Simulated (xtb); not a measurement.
H4Al2F2O4, singlet, at a GFN2-xTB geometry (such geometries of metal compounds can be far from the true shape); GFN1-xTB in xtb.

Input for xtb:
```
$ xtb coord --gfn 1 --json

# file coord
$coord
      2.5662861741       0.0308857783      -0.0384525818  al
     -2.5662861741      -0.0308857783       0.0384525818  al
     -0.0271126377       2.2646014139       0.0094975745  f
      3.9274361352       0.0356103959       2.7206691073  o
      4.4725742364       0.0350358247       4.4138700267  h
      3.9682755167       0.0591945370      -2.7861417681  o
      4.1191911804       0.0684451999      -4.5610504766  h
      0.0271126377      -2.2646014139      -0.0094975745  f
     -3.9682755167      -0.0591945370       2.7861417681  o
     -4.1191911804      -0.0684451999       4.5610504766  h
     -3.9274361352      -0.0356103959      -2.7206691073  o
     -4.4725742364      -0.0350358247      -4.4138700267  h
$end
```

Output, abridged:

```
   ID    Z sym.   atoms
    1   13 al     1, 2
    2    9 f      3, 8
    3    8 o      4, 6, 9, 11
    4    1 h      5, 7, 10, 12

           -------------------------------------------------
          |                Calculation Setup                |
           -------------------------------------------------

           -------------------------------------------------
          |                 G F N 1 - x T B                 |
           -------------------------------------------------

          ...................................................
          :                      SETUP                      :
          :.................................................:
          :  # basis functions                  52          :
          :  # atomic orbitals                  50          :
          :  # shells                           26          :
          :  # electrons                        48          :
          :  # halogen bonds                     0          :
          :  max. iterations                   250          :
          :  Hamiltonian                  GFN1-xTB          :
          :  restarted?                      false          :
          :  GBSA solvation                  false          :
          :  PC potential                    false          :
          :  electronic temp.          300.0000000     K    :
          :  accuracy                    1.0000000          :
          :  -> integral cutoff          0.2500000E+02      :
          :  -> integral neglect         0.1000000E-07      :
          :  -> SCF convergence          0.1000000E-05 Eh   :
          :  -> wf. convergence          0.2000000E-04 e    :
          :  Broyden damping             0.4000000          :
          :  net charge                          0          :
          :  unpaired electrons                  0          :
          ...................................................

 iter      E             dE          RMSdq      gap      omega  full diag
   1    -34.3531333 -0.343531E+02  0.749E+00    6.81       0.0  T
   2    -34.3734393 -0.203060E-01  0.429E+00    6.15       1.0  T
   3    -34.3712742  0.216511E-02  0.744E-01    6.23       1.0  T
   4    -34.3748905 -0.361628E-02  0.736E-02    6.11       1.0  T
   5    -34.3749290 -0.385713E-04  0.175E-02    6.16       1.6  T
   6    -34.3749305 -0.148919E-05  0.115E-03    6.15      25.1  T
   7    -34.3749305 -0.231044E-07  0.705E-05    6.15     409.6  T
   8    -34.3749305 -0.896705E-11  0.373E-05    6.15     773.6  T

   *** convergence criteria satisfied after 8 iterations ***

         :::::::::::::::::::::::::::::::::::::::::::::::::::::
         ::                     SUMMARY                     ::
         :::::::::::::::::::::::::::::::::::::::::::::::::::::
         :: total energy             -34.213527540819 Eh    ::
         :: gradient norm              0.046744623480 Eh/a0 ::
         :: HOMO-LUMO gap              6.153339095700 eV    ::
         ::.................................................::
         :: SCC energy               -34.374930540474 Eh    ::
         :: -> electrostatic           0.227360197216 Eh    ::
         :: repulsion energy           0.165238342092 Eh    ::
         :: dispersion energy         -0.003835342436 Eh    ::
         :: halogen bond corr.         0.000000000000 Eh    ::
         :: add. restraining           0.000000000000 Eh    ::
         :: total charge              -0.000000000000 e     ::
         :::::::::::::::::::::::::::::::::::::::::::::::::::::

           -------------------------------------------------
          |                Property Printout                |
           -------------------------------------------------

    * Orbital Energies and Occupations

         #    Occupation            Energy/Eh            Energy/eV
      -------------------------------------------------------------
         1        2.0000           -0.8095310             -22.0285
       ...           ...                  ...                  ...
        12        2.0000           -0.5252854             -14.2937
        13        2.0000           -0.5246243             -14.2758
        14        2.0000           -0.5129817             -13.9589
        15        2.0000           -0.5028166             -13.6823
        16        2.0000           -0.4999544             -13.6045
        17        2.0000           -0.4914321             -13.3725
        18        2.0000           -0.4890638             -13.3081
        19        2.0000           -0.4844713             -13.1831
        20        2.0000           -0.4807112             -13.0808
        21        2.0000           -0.4806305             -13.0786
        22        2.0000           -0.4768272             -12.9751
        23        2.0000           -0.4759604             -12.9515
        24        2.0000           -0.4734363             -12.8829 (HOMO)
        25                         -0.2473053              -6.7295 (LUMO)
        26                         -0.1937660              -5.2726
        27                         -0.1067823              -2.9057
        28                         -0.1044180              -2.8414
        29                         -0.0950708              -2.5870
        30                         -0.0800087              -2.1771
        31                         -0.0091859              -0.2500
        32                         -0.0068763              -0.1871
        33                          0.0678890               1.8474
        34                          0.0803834               2.1873
        35                          0.0959123               2.6099
       ...                                ...                  ...
        50                          1.9279051              52.4610
      -------------------------------------------------------------
                  HL-Gap            0.2261311 Eh            6.1533 eV
             Fermi-level           -0.3603708 Eh           -9.8062 eV

  Mulliken/CM5 charges         n(s)   n(p)   n(d)
     1al    0.79911  0.79285   0.512  1.107  0.582
     2al    0.79911  0.79285   0.512  1.107  0.582
     3f    -0.31909 -0.29733   1.766  5.553  0.000
     4o    -0.60635 -0.79652   1.608  4.998  0.000
     5h     0.36458  0.54658   0.635  0.000  0.000
     6o    -0.60315 -0.79251   1.615  4.988  0.000
     7h     0.36490  0.54693   0.635  0.000  0.000
     8f    -0.31909 -0.29733   1.766  5.553  0.000
     9o    -0.60315 -0.79251   1.615  4.988  0.000
    10h     0.36490  0.54693   0.635  0.000  0.000
    11o    -0.60635 -0.79652   1.608  4.998  0.000
    12h     0.36458  0.54658   0.635  0.000  0.000

Wiberg/Mayer (AO) data.
largest (>0.10) Wiberg bond orders for each atom

 ---------------------------------------------------------------------------
     #   Z sym  total        # sym  WBO       # sym  WBO       # sym  WBO
 ---------------------------------------------------------------------------
     1  13 al   3.653 --     6 o    1.211     4 o    1.209     8 f    0.547
                             3 f    0.547
     2  13 al   3.653 --     9 o    1.211    11 o    1.209     3 f    0.547
                             8 f    0.547
     3   9 f    1.212 --     2 al   0.547     1 al   0.547
     4   8 o    2.096 --     1 al   1.209     5 h    0.825
     5   1 h    0.865 --     4 o    0.825
     6   8 o    2.100 --     1 al   1.211     7 h    0.825
     7   1 h    0.866 --     6 o    0.825
     8   9 f    1.212 --     1 al   0.547     2 al   0.547
     9   8 o    2.100 --     2 al   1.211    10 h    0.825
    10   1 h    0.866 --     9 o    0.825
    11   8 o    2.096 --     2 al   1.209    12 h    0.825
    12   1 h    0.865 --    11 o    0.825
 ---------------------------------------------------------------------------

Topologies differ in total number of bonds
Writing topology from bond orders to xtbtopo.mol

 dipole moment from electron density (au)
     X       Y       Z
   0.0000  -0.0000   0.0000  total (Debye):    0.000

           -------------------------------------------------
          | TOTAL ENERGY              -34.213527540819 Eh   |
          | GRADIENT NORM               0.046744623480 Eh/α |
          | HOMO-LUMO GAP               6.153339095700 eV   |
           -------------------------------------------------

normal termination of xtb
```
